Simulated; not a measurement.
Input (PBE0/def2-TZVP):

Input:
```yaml
crystal:
  periodic: [false, false, false]
  atoms:
    - {symbol: C, position_ang: [-1.15878554, -0.23099395, -0.04654759]}
    - {symbol: Si, position_ang: [0.47520641, 0.09472832, 0.01908870]}
    - {symbol: H, position_ang: [-2.20799381, -0.44014462, -0.08869354]}
    - {symbol: H, position_ang: [1.49426260, -0.96659357, 0.10401088]}
    - {symbol: H, position_ang: [1.01355473, 1.46650544, -0.00327365]}
basis:
  gaussian:
    orbitals: def2-TZVP
hamiltonian:
  xc: {name: PBE0}
magnetization: {spin_polarized: true, initial_magnetization: 1}
relax: {f_tol: 0.003, max_steps: 100}
```

Output:

```
Functional definition: PBE0
integrals: 0.02 GiB planned
580 factors; their error is unknown
mean field: 0.24 GiB planned
mean field evaluation 1: about -8949.5616 eV, gradient 3.3e1 eV
mean field evaluation 2: about -8935.6565 eV, gradient 5.1e1 eV
mean field evaluation 4: about -8955.3607 eV, gradient 2.2e0 eV
mean field evaluation 8: about -8955.3962 eV, gradient 1.3e-1 eV
mean field evaluation 16: about -8955.4300 eV, gradient 4.3e-4 eV
mean field -8955.43003857 eV, -329.1059837091 hartree, gradient 1.2e-5 eV, S^2 0.784800; 3 other end points of the search recorded, 0 dependent functions left out
the calculation of the forces begins
reference -8955.43006348 eV, -329.1059846245 hartree; 12, 11 occupied and 74, 75 virtual orbitals, 580 factors
relax step   1: F+E_penalty+E_count = -8955.43003857 eV  Δ(F+E_penalty+E_count) = +0.000e0 eV  max|allowed force component| = 9.037e-2 eV/Å  Δτ_max = 0.0000 Å  (54 SCF iters, accepted)
these checks for a lower state are left out or cut short: starts, cluster_reference, orbital_swaps, neighbouring_geometries, increment
integrals: 0.02 GiB planned
580 factors; their error is unknown
mean field: 0.24 GiB planned
mean field evaluation 32: about -8955.4306 eV, gradient 6.0e-5 eV
mean field -8955.43058214 eV, -329.1060036847 hartree, gradient 1.7e-5 eV, S^2 0.784954; 0 other end points of the search recorded, 0 dependent functions left out
the calculation of the forces begins
reference -8955.43060706 eV, -329.1060046004 hartree; 12, 11 occupied and 74, 75 virtual orbitals, 580 factors
relax step   2: F+E_penalty+E_count = -8955.43058214 eV  Δ(F+E_penalty+E_count) = -5.436e-4 eV  max|allowed force component| = 2.281e-2 eV/Å  Δτ_max = 0.0045 Å  (31 SCF iters, accepted)
these checks for a lower state are left out or cut short: starts, cluster_reference, orbital_swaps, neighbouring_geometries, increment
integrals: 0.02 GiB planned
580 factors; their error is unknown
mean field: 0.24 GiB planned
mean field -8955.43061987 eV, -329.1060050712 hartree, gradient 6.6e-6 eV, S^2 0.785038; 0 other end points of the search recorded, 0 dependent functions left out
the calculation of the forces begins
reference -8955.43064479 eV, -329.1060059871 hartree; 12, 11 occupied and 74, 75 virtual orbitals, 580 factors
relax step   3: F+E_penalty+E_count = -8955.43061987 eV  Δ(F+E_penalty+E_count) = -3.773e-5 eV  max|allowed force component| = 2.156e-3 eV/Å  Δτ_max = 0.0014 Å  (30 SCF iters, accepted)
integrals: 0.02 GiB planned
580 factors; their error is unknown
mean field: 0.24 GiB planned
mean field evaluation 64: about -8955.4306 eV, gradient 3.9e-5 eV
mean field -8955.43061987 eV, -329.1060050712 hartree, gradient 6.3e-6 eV, S^2 0.785038; 4 other end points of the search recorded, 0 dependent functions left out
the calculation of the forces begins
reference -8955.43064479 eV, -329.1060059871 hartree; 12, 11 occupied and 74, 75 virtual orbitals, 580 factors
Total energy: -8955.43064479 eV, -329.1060059871 hartree
Atom 0 at    -1.158775    -0.230992    -0.046547 Å, force    -0.002156    -0.000430    -0.000087 eV/Å
Atom 1 at     0.475904     0.094867     0.019117 Å, force     0.001797     0.000358     0.000072 eV/Å
Atom 2 at    -2.210059    -0.440556    -0.088777 Å, force    -0.000040    -0.000008    -0.000002 eV/Å
Atom 3 at     1.496064    -0.972142     0.104289 Å, force     0.000192     0.000079     0.000006 eV/Å
Atom 4 at     1.013110     1.472324    -0.003497 Å, force     0.000208     0.000000     0.000010 eV/Å
Dipole moment:     0.146479     0.029199     0.005884 e Å
```

It need not be the lowest isomer of its formula.
